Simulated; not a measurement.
Reactions of C$_{2}$H$_{7}$NSn (`C[CH2][Sn][NH2]`).

Program: an electronic-structure code. Geometries: PBE0-D4/def2-TZVP. ΔE: electronic, gas phase. CCSD(T)/CBS adds triple-zeta CCSD(T) − MP2 to the extrapolated MP2 energy (def2 sets, frozen cores). This one scheme is used for every species, atoms too. Functionals use def2-TZVPP. No spin–orbit coupling; open shells (•) take unrestricted orbitals. Spin–orbit coupling would lower the free atoms: a little for C; strongly for Sn. Elements past krypton have def2 core potentials. For Br, Sn outer-core shells are correlated without core-valence functions, so the limit isn't a true one: a few kJ/mol of doubt a bond, and 10 to 20 or more in all where bonds break to atoms. Scalar relativity is left out up to krypton. One conformer a species, not always the lowest.

```tsv
reaction	ωB97X-V (eV)	HF/CBS(def2) (eV)
`C[CH2][Sn][NH2]` + `C[O][Zn][Cl]` → `C[CH2][Sn][Cl]` + `C[O][Zn][NH2]`	0.22	0.38
`C[CH2][Sn][NH2]` + HBr → `[NH2][Sn][Br]` + ethane	-2.03	-2.27
`C[CH2][Sn][NH2]` → `C[N]1[CH2][SnH2]1`	2.27	2.16
`C[CH2][Sn][NH2]` → `C=[N][SnH2][CH3]`	1.40	1.23
`C[CH2][Sn][NH2]` + H–F → `[NH2][Sn][F]` + ethane	-1.66	-1.81
`C[CH2][Sn][NH2]` + ethane → `C[CH2][Sn][CH2]C` + NH₃	0.91	0.99
`C[CH2][Sn][NH2]` + HCl → `C[CH2][Sn][Cl]` + NH₃	-1.00	-1.16
`C[CH2][Sn][NH2]` + H–F → `C[CH2][Sn][F]` + NH₃	-0.71	-0.80
`C[CH2][Sn][NH2]` → 2 C• + 7 H• + N• + Sn•	40.01	28.38
```

(1) Give the CCSD(T)/CBS values in the same order. (Estimate.)

Largest T1 diagnostic: 0.017, for `[NH2][Sn][F]`.

Results:

(1) The calculation gave: 0.26, -1.99, 2.35, 1.48, -1.49, 0.86, -0.98, -0.58, 40.05 eV.

Wall-clock times of runs on species here (2 to 15 atoms): PBE0-D4/def2-TZVPP single point (15 runs), 0.15 to 3.8 s each on 2 to 4 threads, plus one NVIDIA H100 GPU for one of the runs; PBE0-D4/def2-TZVP vibrational analysis (13 runs), 1.2 s to 2.4 min each on 2 to 4 threads. They ran on various AMD EPYC and Arm Neoverse processors (where recorded). Some hosts and some GPUs were shared, and the program was a development build.
